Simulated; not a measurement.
The Ga1–H2 bond of FGaH2 (SMILES [F][GaH2]) is stretched (multiplicity 1, the rest rigid).
Geometry at rest (charge 0, multiplicity 1):
```xyz
4

Ga    -0.15315    -0.29827     0.09911
H      0.62377    -1.05783     1.21321
H     -1.47627    -0.60251    -0.66152
F      0.62223     1.21187    -0.40268
```

Cores are frozen in the correlated methods. Filled d and f shells under p-block atoms count as core.

Run with an electronic-structure code. Values without a source in brackets are computed.

FIC-MRCISD+Q on CASSCF(2,2)/cc-pVTZ, total energies (hartree):

| R (Å) | CASSCF | MRCISD | weight c² of the reference |
|---|---|---|---|
| 1.556 | -2023.970293 | -2024.289173 | 0.93022 |
| 2.723 | -2023.885347 | -2024.195222 | 0.93092 |
| 4.980 | -2023.851873 | -2024.158081 | 0.93206 |

**Question.** Add the Davidson correction (E_MRCISD − E_CASSCF)(1 − c²)/c² and give the energies above the first point at the three levels.

**Answer.** 
Corrections (hartree): -0.023921, -0.022994, -0.022320. Above the first point (kcal/mol):
- R = 2.723 Å: CASSCF 53.3, MRCISD 59.0, with the correction 59.5
- R = 4.980 Å: CASSCF 74.3, MRCISD 82.3, with the correction 83.3
